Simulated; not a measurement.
Computed with an electronic-structure code on PBE0-D4/def2-TZVP structures; ΔE is electronic, products minus reactants. CCSD(T)/CBS is the MP2 limit (def2-TZVPP, def2-QZVPP) plus CCSD(T) − MP2 in def2-TZVPP, frozen cores. Functionals use def2-TZVPP. For Se outer-core shells are correlated without core-valence functions, which leaves a few kJ/mol of doubt a bond. Scalar relativity is left out up to krypton. Each species was taken in one conformer, which may not be the lowest.

Reaction (ligand exchange at the Si–Se bond): `C[SiH2][Se][SiH3]` + `CCO` → `CCO[SiH2]C` + `[SiH3][SeH]`

| level | ΔE (kJ/mol) |
| --- | --- |
| r2SCANh | -24.4 |
| HF/def2-SVP | -37.6 |

Q: What does CCSD(T)/CBS give? (An estimate is asked.)

A: Computed: -22.9 kJ/mol. The listed levels differ from it by -1.5, -14.7 kJ/mol.

Largest T1 diagnostic among the species: 0.010.

In def2-TZVPP, CCSD(T) changes the Hartree–Fock value by +17.1 kJ/mol (the triples alone add +3.2 kJ/mol) and MP2 changes it by +21.7 kJ/mol. From BLYP to BHLYP (50 % exact exchange), in def2-TZVPP and without D4, ΔE moves by −3.5 kJ/mol. Leaving LDA and LC-ωPBE aside and taking each functional with its dispersion term where it has one, the values, not all of them listed here, spread over 23.7 kJ/mol, from CAM-B3LYP-D4 to revPBE-D4. LDA lies −3.8 kJ/mol from PBE without D4.

CCSD(T)/CBS has its own doubt, a few kJ/mol and more with outer-core shells, so smaller differences from it don't rank the levels.

Wall times of runs on species here (6 to 15 atoms): revPBE-D4/def2-TZVPP single point (4 runs), 0.9 to 3 s each; CAM-B3LYP-D4/def2-TZVPP single point (4 runs), 1.6 to 6 s each; PBE0-D4/def2-TZVP relaxation (4 runs), 6.5 to 29 s each; CCSD(T)/def2-TZVPP single point (4 runs), 10 s to 9.2 min each. They ran on 2 to 4 threads of AMD EPYC 7B13 or Arm Neoverse V2 (where recorded). Some hosts were shared with other jobs. The program was a development build.
